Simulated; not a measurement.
Kinetic energies: the exact non-interacting value of the Kohn-Sham orbitals and orbital-free approximations, as 100 (|E| - |E exact|)/|E exact|, negative where the magnitude is too small. Species: Sb [Kr] 4d10 5s2 5p3; Br2+ [Ar] 3d10 4s2 4p3; Bh [Rn] 5f14 6d5 7s2. Method: non-relativistic Kohn-Sham, r2SCAN, spin-polarised, spherical densities, point nucleus; meta-GGA in the generalised Kohn-Sham scheme; computed with a radial shooting solver on a logarithmic mesh with Libxc functionals. Every spin shell is full or empty, so the densities are truly spherical. Functionals are evaluated on that one density, not self-consistently.

functional	Sb	Br2+	Bh
exact (hartree)	6313.61	2571.49	36733.7
Thomas-Fermi	-5.25	-5.93	-4.18
von Weizsacker	-58.70	-53.13	-67.90
TF + vW	+36.05	+40.94	+27.91
TF + vW/9	-0.66	-0.72	-0.62
TF + vW/5	+3.01	+3.44	+2.24
LC94	+0.08	+0.04	+0.05
APBEK	+0.14	+0.11	+0.06
revAPBEK	+0.31	+0.33	+0.18
Perdew 92	-0.65	-0.71	-0.61
Thakkar	-0.56	-0.47	-0.84
Pearson	-0.90	-1.08	-0.74
LKT	+19.07	+22.09	+14.29
PG1	+14.98	+17.47	+11.11
DePristo-Kress	-0.08	-0.07	-0.19
Ernzerhof	-0.38	-0.37	-0.44

Cost: 3 timed runs behind this needed 0.25 to 0.56 s of wall time each, on one thread (processor not recorded).
